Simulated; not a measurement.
A set of 12 reactions (group exchange), with CCSD(T)/CBS values in kJ/mol:

```
                                                                            reaction     ΔE
                                     `BC(O)CF` + `B[SiH2]C` → `B[SiH2]B` + `CC(O)CF`   24.8
                                   `CC(Cl)BCl` + `CC(=N)N` → `N=C(N)BCl` + `CC(C)Cl`    1.0
                 `BC(O)CF` + `[CH3][SnH2][CH2]Cl` → `[BH2][SnH2][CH2]Cl` + `CC(O)CF`    2.0
                           `C[CH2][InH][SH]` + `FCCCl` → `FC[CH2][InH][SH]` + `CCCl`  -23.6
                       `OB(O[SiH3])O[SiH3]` + SiH₄ → `OB([SiH3])O[SiH3]` + `O[SiH3]`  152.4
                         `CSB[SiH2]O` + `C=[CH][ZnH]` → `O[SiH2][BH][ZnH]` + `C=CSC`  141.3
   `C[Si](C)(C)[CH2][In]([Cl])[Cl]` + `C#N` → `N#[C][In]([Cl])[Cl]` + `C[Si](C)(C)C`    1.0
`[NH2][Sc]([Cl])[O][SiH3]` + `ClB[SeH]` → `[SiH3]B(Cl)[SeH]` + `[NH2][Sc]([OH])[Cl]`  121.3
               `[NH2][Sc]([Cl])[O][SiH3]` + CH₄ → `[CH3][Sc]([NH2])[Cl]` + `O[SiH3]`  230.3
                                         `CC(Cl)BCl` + `OBCO` → `OCBBCl` + `CC(O)Cl`  229.9
        `C=NC(F)[SiH3]` + `[F][GeH]([F])[Cl]` → `[F][Ge]([F])([SiH3])[Cl]` + `C=NCF`  -46.5
          `[F][GeH]1[CH2][B]1[SiH3]` + `CBCC` → `CCBC[SiH3]` + `[F][GeH]1[BH][CH2]1`   -8.5
```

Calculated with an electronic-structure code (gas phase, PBE0-D4/def2-TZVP geometries, no zero-point term in ΔE). CCSD(T)/CBS adds triple-zeta CCSD(T) − MP2 to the extrapolated MP2 energy (def2 sets, frozen cores). This one scheme is used for every species. Functionals use def2-TZVPP. def2 core potentials past Kr. For Ge, In, Sc, Se, Sn outer-core shells are correlated without core-valence functions, which leaves a few kJ/mol of doubt a bond. Scalar relativity is left out up to krypton. Each species was taken in one conformer, which may not be the lowest. Close contacts that the SMILES don't draw, and that count in the energies: O···B 1.70 Å in `BC(O)CF`; B···Cl 2.43 Å in `CC(Cl)BCl`; Cl···B 2.10 Å in `[BH2][SnH2][CH2]Cl`; In···F 2.64 Å in `FC[CH2][InH][SH]`.

Question: Give the mean, mean absolute and largest difference (level minus CCSD(T)/CBS, kJ/mol) for: PBE-D4, ωB97X-V, ωB97M-V, B2PLYP, r2SCAN, PBE0, HF/def2-TZVPP, MP2/def2-TZVPP, SCS-MP2/def2-TZVPP, CCSD/def2-TZVPP, CCSD(T)/def2-TZVPP, HF/def2-QZVPP, MP2/def2-QZVPP, SCS-MP2/def2-QZVPP. (An estimate is asked.)

Answer: Computed: 
| level | mean | mean absolute | largest |
| --- | --- | --- | --- |
| PBE-D4 | -5.6 | 8.4 | -24.1 |
| ωB97X-V | -1.8 | 3.2 | -12.4 |
| ωB97M-V | -0.2 | 4.0 | -9.9 |
| B2PLYP | 1.5 | 3.8 | -13.8 |
| r2SCAN | -1.4 | 3.2 | -10.3 |
| PBE0 | -4.5 | 6.8 | -14.0 |
| HF/def2-TZVPP | 3.5 | 15.9 | -37.8 |
| MP2/def2-TZVPP | 4.3 | 4.7 | 10.9 |
| SCS-MP2/def2-TZVPP | 3.7 | 5.5 | 10.1 |
| CCSD/def2-TZVPP | 1.1 | 3.5 | -11.4 |
| CCSD(T)/def2-TZVPP | 0.9 | 2.7 | -7.7 |
| HF/def2-QZVPP | 3.9 | 16.5 | -38.0 |
| MP2/def2-QZVPP | 3.9 | 4.4 | 10.0 |
| SCS-MP2/def2-QZVPP | 3.3 | 4.7 | 10.7 |

The largest T1 diagnostic in the set is 0.015, for `B[SiH2]B` (customary mark 0.02).

CCSD(T)/CBS is a level of theory with its own doubt, and the functionals carry their triple-zeta basis error, so these figures describe this set and don't rank the functionals.

Wall times of runs on species here (3 to 19 atoms): PBE-D4/def2-TZVPP single point (43 runs), 0.3 to 7.5 s each on 2 to 4 threads, plus one NVIDIA H100 GPU for 2 of the runs; CCSD(T)/def2-QZVPP single point (4 runs), 3.6 to 12 s each on 2 threads, plus one NVIDIA H100 GPU for one of the runs; B97M-V/def2-TZVPP single point (37 runs), 0.85 to 19 s each on 2 to 4 threads, plus one NVIDIA H100 GPU for 2 of the runs; wB97M-V/def2-TZVPP single point (43 runs), 0.9 to 21 s each on 2 to 4 threads, plus one NVIDIA H100 GPU for 2 of the runs; PBE0-D4/def2-TZVP relaxation (43 runs), 0.85 to 95 s each on 2 to 4 threads, plus one NVIDIA H100 GPU for 2 of the runs; PBE0-D4/def2-TZVP vibrational analysis (35 runs), 1.7 s to 5.3 min each on 2 to 4 threads. They ran on various AMD EPYC, Arm Neoverse and Intel Xeon processors (where recorded). Some hosts and some GPUs were shared with other jobs. The program was a development build.
